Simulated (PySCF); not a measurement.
¹⁵N chemical shifts

All values are calculated (PySCF 2.14): structure optimised with PBE0-D3(BJ)/def2-SVP, shieldings: GIAO PBE0/pcSseg-1. Non-relativistic, no solvent, one computed conformer, fast rotation and ring inversion assumed for equivalent nuclei.

Shieldings were converted by a linear fit to measured shifts: ¹⁵N: δ = -150.47 − 0.916σ (rms 7.2 ppm, 77 shifts vs CH3NO2, solution or neat liquid). Occasional misses reach two or three times the rms, and more in compound classes unlike the fitted ones.

Question: Give the ¹⁵N shifts of `Fc1cn[nH]c1`.

Answer: 
```json
{"compound": "[F:1][c:2]1[cH:3][n:4][nH:5][cH:6]1", "environment": "N4: pyridine-type nitrogen of an azole", "δ (ppm)": "-86.6"}
{"compound": "[F:1][c:2]1[cH:3][n:4][nH:5][cH:6]1", "environment": "N5: pyrrole-type ring nitrogen", "δ (ppm)": "-202.1"}
```

Question: Order these by ¹⁵N shift, lowest first.
A. C=[CH][AlH2-][NH3+]
B. CC(C)(C)[N+](=O)[O-]
C. CCOCC(N)=O

Answer: A (-363.2 ppm, donor nitrogen of a Lewis adduct), C (-291.0 ppm, amide-type nitrogen), B (2.5 ppm, nitrogen bonded to C, 2 O).

Timing: 4 timed runs behind this (PBE0/pcSseg-1 NMR shielding; inputs of 9 to 16 atoms) took 7.7 to 18 s of wall time each, on one thread of Arm Neoverse V2 or Intel Xeon 6975P-C (where recorded). Some hosts were shared with other jobs.
